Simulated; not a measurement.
Program: an electronic-structure code.

input.yaml

```yaml
crystal:
  periodic: [false, false, false]
  atoms:
    - { symbol: Al, position_ang: [0.110877, -0.405113, 0.188753] }
    - { symbol: H, position_ang: [-0.358644, -0.847355, 1.631588] }
    - { symbol: O, position_ang: [1.782828, -0.405139, -0.163589] }
    - { symbol: H, position_ang: [2.075135, -0.21213, -1.059741] }
    - { symbol: O, position_ang: [-0.972605, -0.056268, -1.091558] }
    - { symbol: H, position_ang: [-1.921834, -0.106876, -0.944691] }
    - { symbol: P, position_ang: [0.27242, 2.898164, 1.253604] }
    - { symbol: H, position_ang: [1.354947, 2.056887, 0.875948] }
    - { symbol: H, position_ang: [-0.608826, 2.375288, 0.265216] }
    - { symbol: H, position_ang: [-0.179198, 2.013344, 2.271269] }
basis:
  gaussian: { orbitals: "6-31G*" }
hamiltonian:
  xc: pbe0
  dispersion: d4
neb:
  order_check: false
  images: 9
  f_tol: 0.03
  max_iterations: 8
  spring: { min: 2.0, max: 10.0 }
  final_atoms:
    - { symbol: H, position_ang: [-0.28372603, -0.55702352, 2.77204434] }
    - { symbol: H, position_ang: [-0.41573391, 3.50004152, -0.28001225] }
    - { symbol: H, position_ang: [1.52306334, 3.09677726, 0.3867183] }
    - { symbol: P, position_ang: [0.1930537, 2.84167475, 0.82556128] }
    - { symbol: H, position_ang: [-1.50145072, -0.55675537, -1.34299525] }
    - { symbol: O, position_ang: [-1.34710251, 0.30695703, -0.95062579] }
    - { symbol: H, position_ang: [1.50325683, -1.16760467, -0.31642244] }
    - { symbol: O, position_ang: [1.47609986, -0.25437808, -0.01763291] }
    - { symbol: H, position_ang: [0.30227591, -0.65785674, 2.32090446] }
    - { symbol: Al, position_ang: [0.10536352, 0.75896983, -0.17074075] }
  initial_path: idpp
```

Run as:

```bash
$ dft run input.yaml --threads 1 --pin off --max-ram 2048MiB --backend cpu --events-out ev --progress --plain --runs-dir out
```

**Question.** Does this input run?

**Answer.** The input was rejected before any iteration.

```
Error: 8 input errors — fix all and re-run
  1. invalid value for `neb.final_atoms`: atom 0 is H but atom 0 of crystal.atoms is Al — the final endpoint must list the same atoms in the same order
  2. invalid value for `neb.final_atoms`: atom 2 is H but atom 2 of crystal.atoms is O — the final endpoint must list the same atoms in the same order
  3. invalid value for `neb.final_atoms`: atom 3 is P but atom 3 of crystal.atoms is H — the final endpoint must list the same atoms in the same order
  4. invalid value for `neb.final_atoms`: atom 4 is H but atom 4 of crystal.atoms is O — the final endpoint must list the same atoms in the same order
  5. invalid value for `neb.final_atoms`: atom 5 is O but atom 5 of crystal.atoms is H — the final endpoint must list the same atoms in the same order
  6. invalid value for `neb.final_atoms`: atom 6 is H but atom 6 of crystal.atoms is P — the final endpoint must list the same atoms in the same order
  7. invalid value for `neb.final_atoms`: atom 7 is O but atom 7 of crystal.atoms is H — the final endpoint must list the same atoms in the same order
  8. invalid value for `neb.final_atoms`: atom 9 is Al but atom 9 of crystal.atoms is H — the final endpoint must list the same atoms in the same order
```

Run time: the PBE0-D4/6-31G* path search behind this (10 atoms in its input) lasted 0.03 s of wall time on one thread of Arm Neoverse V1. The host was shared, and the program was a development build.
